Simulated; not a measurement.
The numbers below are computed, except where a source is named.
Charge is removed step by step from the 4f7/2 level of the lawrencium ion Lr43+, starting from [Kr] 4d10 4f(5/2: 6, 7/2: 8). Code: a radial shooting solver on a logarithmic mesh with Libxc functionals. Model: Dirac Kohn-Sham, PBE, spin-unpolarised, spherical densities, finite nucleus; Fermi nuclear charge, rms radius 5.95 fm (estimated from 0.836 A^(1/3) + 0.57 fm).

removed (e),E - E(0) (eV),eigenvalue (eV),E minus straight line (eV)
0,0.000,-2128.1,0.000
0.125,266.62,-2137.9,-4.299
0.25,534.47,-2147.7,-7.375
0.375,803.54,-2157.5,-9.223
0.5,1073.8,-2167.3,-9.844
0.625,1345.4,-2177.2,-9.234
0.75,1618.1,-2187.1,-7.391
0.875,1892.1,-2196.9,-4.314
1,2167.4,-2206.8,0.000

Removing the whole electron costs 2167.4 eV by Delta-SCF, against 2128.1 eV from minus the eigenvalue at the starting occupation. Slater's transition state (half an electron removed) gives 2167.3 eV. Integrating minus the eigenvalue over the occupation (Janak's theorem) gives 2167.4 eV. The mean slope of the eigenvalue, de/dn, is 78.7 eV per electron. Ionisation energy of Lr43+ in the NIST Atomic Spectra Database: 2010 eV (theoretical).

Beside tabulated values, note that spin-unpolarised runs miss the spin-polarisation part of the exchange energy of open shells.

Run times: 9 timed runs behind this took 0.1 to 0.11 s of wall time each (median 0.11 s), on one thread of AMD EPYC 7R43. The hosts were shared, so the times are rough.
